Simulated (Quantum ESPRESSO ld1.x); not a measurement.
Results of a calculation; reference values are marked as such.
Species: Pa. Configuration: [Rn] 5f2 6d1 7s2.

Code: ld1.x of Quantum ESPRESSO 7.5. Model: scalar-relativistic Kohn-Sham, LDA (Slater exchange, VWN5 correlation), spin-polarised, spherical densities, point nucleus; open shells are filled with parallel spins first.

Energy parts (eV):
part                      energy
total                  -739940.8
kinetic                 867151.4
electron-nucleus      -1870956.5
Hartree                 276087.9
exchange-correlation    -12223.6

Orbitals (lengths in bohr, moments of r in powers of bohr; r(max) is where P^2 peaks):
orbital  occ.  eigenvalue (eV)      <r^2>  r(max)
1s down     1          -112970  0.0002697  0.0083
1s up       1          -112970  0.0002697  0.0083
2s up       1         -21035.1   0.004037   0.049
2s down     1         -21035.1   0.004037   0.049
2p up       3         -17536.5   0.003593   0.042
2p down     3         -17536.5   0.003593   0.042
3s up       1         -5289.87    0.02587   0.139
3s down     1         -5289.72    0.02587   0.139
3p up       3         -4316.57    0.02765   0.141
3p down     3         -4316.42    0.02765   0.141
3d up       5         -3459.35    0.02300   0.116
3d down     5         -3459.22    0.02300   0.116
4s up       1         -1336.77     0.1199   0.309
4s down     1         -1336.65     0.1199   0.309
4p up       3         -1018.80     0.1398   0.329
4p down     3         -1018.69     0.1398   0.329
4d up       5         -694.683     0.1528   0.335
4d down     5         -694.561     0.1528   0.335
4f up       7         -349.112     0.1540   0.290
4f down     7         -348.945     0.1539   0.290
5s up       1         -294.875     0.5193   0.645
5s down     1         -294.320     0.5186   0.645
5p up       3         -197.092     0.6625   0.715
5p down     3         -196.374     0.6611   0.715
5d up       5         -93.4540     0.9360   0.813
5d down     5         -92.5434     0.9332   0.813
6s up       1         -46.3537      2.535    1.38
6s down     1         -45.1905      2.539    1.38
6p up       3         -22.9498      3.905    1.66
6p down     3         -21.8561      3.931    1.66
7s up       1          -4.5224      18.51    3.49
7s down     1          -4.0089      19.84    3.57
5f up       2          -2.9116      3.302    1.11
6d up       1          -2.7876      12.59    2.47
6d down     0          -2.0672      14.38    2.51
5f down     0          -1.8273      3.511    1.11

The highest occupied level is 6d up at -2.788 eV. The density falls to 0.001 e/bohr^3 at r = 5.40 bohr. Summed over all electrons, <r^2> = 105.7 bohr^2, which gives a Langevin (diamagnetic) susceptibility term of -83.7 x 10^-6 cm^3/mol.

Cost: the run behind this took 1.1 s of wall time on one thread (processor not recorded).
